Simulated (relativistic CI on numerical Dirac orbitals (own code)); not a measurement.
# Db LXXI: sensitivity of the levels to the model

Base calculation: Dirac-Coulomb-Breit CI, separate exchange-only KLI orbitals for each configuration, model QED, unscaled Slater integrals.

Configuration list (outside the closed core [Ar] 3d10): 4s²4p⁵, 4s²4p⁴4d, 4s4p⁶, 4s²4p⁴4f, 4s4p⁵4d, 4s4p⁵4f, 4s²4p³4d4f, 4s4p⁴4d², 4p⁶4d, 4p⁶4f, 4p⁵4d², 4p⁴4d³, 4p⁴4d²4f. Double excitations out of closed p, d and f shells are left out; levels of such configurations are missing from the list, as are those of other unlisted configurations, and high levels can miss mixing partners.

Variants: (1) non-relativistic limit; (2) one mean potential for all configurations. Shifts of the energy above 4s²4p⁵ ²P°3/2, in eV, for the lowest level and the first level of each name with at least 55 % of one term (blank where a level changes its place among those of its configuration and J or its character, or is not in the variant):

```csv
Level,Base,Δ(1),Δ(2)
4s²4p⁵ ²P°3/2,0.000,0.000,0.000
4s²4p⁴4d ²D3/2,286.324,,-0.173
4s²4p⁴4d ⁴F9/2,386.729,-148.710,-0.176
4s²4p⁴4d ²P1/2,394.341,-155.818,-0.175
4s²4p⁴4d ²D5/2,408.674,,-0.175
4s²4p⁵ ²P°1/2,638.129,-638.129,-0.009
4s²4p⁴4f ⁴D°1/2,711.259,-146.530,-0.496
4s²4p⁴4f ⁴G°11/2,746.081,-187.711,-0.511
4s²4p⁴4f ²F°7/2,755.306,,-0.523
4s4p⁶ ²S1/2,840.069,-695.872,-0.032
4s²4p⁴4d ⁴D1/2,893.298,,-0.183
4s²4p⁴4d ²G7/2,907.925,,-0.187
```

At this charge energies of transitions that change n are usually good to better than 1 %, and those within a shell (Δn = 0) to a few per cent.

Ionisation energy from the two ground configurations alone: base 5350.36 eV. The NIST ASD value (theoretical) is 5350 eV.

LS names give the leading component of a level, which can be under half, so a name can repeat, a term be missing and a line seem to break the LS rules.

Run times: 3 timed runs behind this needed 1.9 to 2.5 s of wall time each, on one thread of Arm Neoverse N1. The hosts were shared with other jobs, which can slow a run.
